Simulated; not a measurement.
Species: neutral technetium. Configuration: [Kr] 4d4 5s2 5p1 (not the ground configuration).

Method: scalar-relativistic Kohn-Sham, PBE, spin-unpolarised, spherical densities, finite nucleus; Fermi nuclear charge, rms radius 4.4112 fm; computed with a radial shooting solver on a logarithmic mesh with Libxc functionals.

Energy parts (hartree):
| part | energy |
|---|---|
| total | -4285.28497 |
| kinetic | 4424.79409 |
| electron-nucleus | -10320.00184 |
| Hartree | 1737.89611 |
| exchange-correlation | -127.97333 |

Orbitals (lengths in bohr, moments of r in powers of bohr):
| orbital | occ. | eigenvalue (hartree) | <r^2> | <r> |
|---|---|---|---|---|
| 1s | 2 | -767.0745 | 0.001586 | 0.03428 |
| 2s | 2 | -109.6126 | 0.02638 | 0.1496 |
| 2p | 6 | -98.12327 | 0.02076 | 0.1304 |
| 3s | 2 | -19.25412 | 0.1976 | 0.4154 |
| 3p | 6 | -15.48219 | 0.2016 | 0.4163 |
| 3d | 10 | -9.37900 | 0.1910 | 0.3990 |
| 4s | 2 | -2.87712 | 1.255 | 1.053 |
| 4p | 6 | -1.83961 | 1.546 | 1.162 |
| 4d | 4 | -0.38550 | 3.151 | 1.616 |
| 5s | 2 | -0.25096 | 10.79 | 3.075 |
| 5p | 1 | -0.09231 | 20.13 | 4.155 |

The highest occupied level is 5p at -2.512 eV. The density falls to 0.001 e/bohr^3 at r = 5.01 bohr. Summed over all electrons, <r^2> = 69.79 bohr^2, which gives a Langevin (diamagnetic) susceptibility term of -55.3 x 10^-6 cm^3/mol. The electron density at the nucleus is 1.023e+05 e/bohr^3 (large components only).

Timing: the run behind this took 0.15 s (wall time) on one thread (processor not recorded).
